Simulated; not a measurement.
[Si5]2- (Si5²⁻). The state is a singlet with charge -2. Geometry relaxed at r2SCAN-D4/def2-SVPD.

```xyz
5

Si   -1.015    1.518    0.433
Si    0.827    0.209    1.206
Si    0.389    0.626   -1.280
Si   -1.216   -0.835    0.074
Si    1.016   -1.518   -0.433
```

A multiply charged anion in the gas phase is held together partly by the finite basis. Removing one electron lowers the energy by 1.26 eV at PBE0-D4/def2-TZVPD, so it isn't bound.

Question: Estimate the harmonic wavenumbers at RKS r2SCAN-D4/def2-SVPD (unscaled). Is this a minimum?

Answer: 190, 190, 341, 341, 350, 353, 353, 450, 471 cm⁻¹. Yes, no mode is imaginary beyond noise. Zero-point energy 18.2 kJ/mol. It took 32 s on 4 threads of Arm Neoverse V2 on a shared host.
